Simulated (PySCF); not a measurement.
Levels of Rn⁷³⁺ from EOM-EA-GCCSD

Reference: closed-shell Rn⁷⁴⁺, [Ne] 3s2; one electron is added. Calculated with PySCF 2.14, two-component X2C-1e with screened spin-orbit coupling, an even-tempered Gaussian basis (17 s from 9.9 bohr⁻², ratio 2.6; 14 p from 13 bohr⁻², ratio 2.6; 6 d from 13 bohr⁻², ratio 2.8; 4 f from 180 bohr⁻², ratio 2.8); frozen 1s2; the 46 highest virtual spinors dropped; of the others 56 kept and the rest restored at second order. No Breit or QED terms. Binding energies in eV.

```tsv
level	Koopmans	second order	EOM-CCSD
3p1/2	9789.9	9791.2	9790.3
3p3/2	9026.8	9029.5	9029.7
3d3/2	8754.5	8768.5	8739.9
3d5/2	8590.5	near a pole	8590.5
```

In EOM-CCSD the overlap with the one-orbital guess is low for 3d3/2 (weight 0.73). That can mean mixing with two-particle, one-hole states, where second order and EOM-CCSD lose accuracy, or only a rotation among the degenerate components of the shell; the terms of those configurations are not listed.

For comparison, the ionisation energy of Rn⁷³⁺ is 9780 ± 90 eV (theoretical estimate listed by NIST; NIST Atomic Spectra Database, ionization energies).

Only part of the computed levels is shown.
